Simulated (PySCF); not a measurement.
C₄H₁₂Al₂F₂, charge +1, doublet, geometry from GFN2-xTB of the parent state (such geometries of metal compounds can be far from the true shape) (a state made from the parent by changing its charge; the spin is typed, not shown lowest).

Input for PySCF:
```python
from pyscf import gto, scf, dft

mol = gto.M(
    atom='''
Al    1.439670   -0.013625    0.019492
Al   -1.439209    0.013109   -0.019036
F     0.011852    1.166858    0.004279
C     2.186343   -0.026599    1.855478
H     1.907402   -0.917632    2.427831
H     1.870605    0.833356    2.455638
H     3.278521   -0.003649    1.833993
C     2.151819   -0.014332   -1.830677
H     2.837957   -0.844466   -2.018567
H     2.710634    0.895459   -2.067418
H     1.353767   -0.092715   -2.578612
F    -0.011747   -1.167244    0.001135
C    -2.159991    0.020464    1.827635
H    -2.815573   -0.831475    2.027290
H    -2.753953    0.912514    2.044904
H    -1.363778   -0.015084    2.580741
C    -2.178706    0.021340   -1.858001
H    -1.963343   -0.898479   -2.411825
H    -1.799472    0.844376   -2.473083
H    -3.266493    0.122737   -1.842145
''',
    basis='sto-3g',
    charge=1,
    spin=1,
    verbose=4,
)

mf = dft.ROKS(mol)
mf.xc = 'b3lyp'
mf.kernel()
```

Problem. What does this run give for the number of basis functions, Mulliken (on the basis functions themselves) charges in atom order, nuclear repulsion energy, total energy, <S^2>?

Solution. 
| Item | Result |
|---|---|
| number of basis functions | 60 |
| Mulliken (on the basis functions themselves) charges in atom order | Al1 0.93, Al2 0.93, F3 -0.18, C4 -0.41, H5 0.10, H6 0.10, H7 0.10, C8 -0.41, H9 0.10, H10 0.10, H11 0.09, F12 -0.18, C13 -0.41, H14 0.10, H15 0.10, H16 0.09, C17 -0.41, H18 0.10, H19 0.09, H20 0.10 |
| nuclear repulsion energy | 557.8506 Eh |
| total energy | -22683.7195 eV |
| <S^2> | 0.750 |

These values belong to the state on which the SCF converged, which isn't shown to be the lowest.
